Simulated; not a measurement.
Results of a calculation; reference values are marked as such.
All-electron atom: neutral calcium in [Ar] 4s2 (the NIST ground configuration). Level of theory: Dirac Kohn-Sham, PBEsol, spin-unpolarised, spherical densities, finite nucleus; Fermi nuclear charge, rms radius 3.4776 fm (a radial shooting solver on a logarithmic mesh with Libxc functionals).

Normalised radial functions P(r) = r R(r) (large component), r in bohr:

r	2p1/2
0.008543	0.0189
0.009787	0.0242
0.01121	0.0310
0.01285	0.0396
0.01472	0.0506
0.01686	0.0645
0.01932	0.0821
0.02213	0.1041
0.02536	0.1317
0.02905	0.1658
0.03328	0.2079
0.03813	0.2594
0.04369	0.3215
0.05005	0.3958
0.05734	0.4834
0.0657	0.5850
0.07527	0.7006
0.08624	0.8294
0.0988	0.9690
0.1132	1.1155
0.1297	1.2629
0.1486	1.4034
0.1702	1.5274
0.195	1.6238
0.2234	1.6817
0.256	1.6914
0.2933	1.6467
0.336	1.5460
0.3849	1.3937
0.441	1.2007
0.5053	0.9832
0.5789	0.7608
0.6632	0.5530
0.7598	0.3748
0.8705	0.2347
0.9973	0.1343
1.143	0.0695
1.309	0.0321
1.5	0.0130
1.718	0.0046
1.969	0.0014
2.255	0.0003
2.584	0.0001
2.96	0.0000
3.392	0.0000
3.886	0.0000
4.452	0.0000
5.1	0.0000
5.843	0.0000
6.695	0.0000
7.67	0.0000
8.787	0.0000
10.07	0.0000
11.53	0.0000
13.21	0.0000

2p1/2: eigenvalue -336.85 eV, 0 radial nodes, <r> = 0.326 bohr, 90 % of the charge inside 0.539 bohr.

Run time: the run behind this took 0.09 s on one thread (processor not recorded).
